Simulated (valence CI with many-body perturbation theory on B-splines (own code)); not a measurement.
## Db65+: key properties

Level of theory: relativistic CI+MBPT: four valence electrons over a frozen Dirac-Fock core [Kr], radial functions for each j: 7 s, 7 p, 8 d, 6 f, 4 g, 1 h, with the one-electron correlation potential Σ1, the two-electron term Σ2, the three-electron term Σ3, Breit, model QED; selected CI, second order for the rest, scaled by the run's own slope (own B-spline code, finite nucleus).

The last digits are not significant, and no measured levels were compared; by estimate large intervals hold to a few tenths of a per cent, small ones and those within an open d or f shell to about a per cent. The list stops below the first excitations out of the core. Only levels of the ground parity were solved; by the run's estimate the other parity begins above the list, which can be wrong where configurations are misplaced.

Levels are named by their leading jj configuration (3d3/2^4 stands for four electrons in 3d with j = 3/2), which in mixed levels can hold well under half, so a name can repeat and another be missing.

Rates and lifetimes use the calculated energies. Strong lines usually hold to 10 to 20 %, long lifetimes can be off by a factor of two.

**Question.** What is the ground level?

**Answer.** (4d3/2^4) J=0, composition 62 % 4d⁴ ³P + 22 % 4d⁴ ⁵D + 16 % 4d⁴ ¹S.

**Question.** How well does LS coupling describe the low levels?

**Answer.** Among the lowest 9 levels the leading LS term, summed over configurations, holds 46 % on average. For single configurations the figures are 46 % in LS and 99 % in jj coupling. Terms mix most in the J = 2 level at 961250 cm⁻¹, where the leading one holds 22 %.

**Question.** What is the ionisation energy?

**Answer.** 4621.3 eV; NIST lists 4620 ± 30 eV (theoretical).

The run behind this needed 37 s of wall time on one thread of Arm Neoverse V2. The host was shared with other jobs, which can slow a run.
